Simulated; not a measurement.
One change: `B[SiH](C)Cl` becomes `B[SiH2]Cl`.

PBE0-D4/def2-TZVP geometries, multiplicity 1.

| property | `B[SiH](C)Cl` |
| --- | --- |
| HOMO–LUMO gap (PBE0/def2-TZVPP) / eV | 5.56 |
| LUMO energy (PBE0/def2-TZVPP) / eV | -2.44 |
| zero-point energy (PBE0-D4/def2-TZVP) / kJ/mol | 176.3 |
| HOMO energy (B3LYP/def2-TZVPP) / eV | -7.81 |
| LUMO energy (PBE/def2-TZVPP) / eV | -3.43 |
| ideal-gas entropy at 298 K and 1 bar (rigid rotor, harmonic PBE0-D4/def2-TZVP) / J/(mol·K) | 342 |

Give the same properties after the change, and the shifts. (Estimate.)

The calculation gave: 
```
                                                                                  property  `B[SiH2]Cl`  shift
                                                      HOMO–LUMO gap (PBE0/def2-TZVPP) / eV         5.55  -0.01
                                                        LUMO energy (PBE0/def2-TZVPP) / eV        -2.76  -0.32
                                            zero-point energy (PBE0-D4/def2-TZVP) / kJ/mol         99.8  -76.5
                                                       HOMO energy (B3LYP/def2-TZVPP) / eV        -8.10  -0.29
                                                         LUMO energy (PBE/def2-TZVPP) / eV        -3.77  -0.34
ideal-gas entropy at 298 K and 1 bar (rigid rotor, harmonic PBE0-D4/def2-TZVP) / J/(mol·K)          304    -38
```

The zero-point energy changes by -76.5 kJ/mol with -9 modes.

B3LYP here is the variant with VWN-RPA as its local correlation; programs differ in this.

Wall times of runs on species here (7 to 10 atoms): PBE0-D4/def2-TZVPP single point (2 runs), 1.6 to 4.1 s each; PBE0-D4/def2-TZVP relaxation (2 runs), 8 to 86 s each; PBE0-D4/def2-TZVP vibrational analysis (2 runs), 45 s to 2.7 min each. They ran on 2 threads of Arm Neoverse V2. The hosts were shared, and the program was a development build.
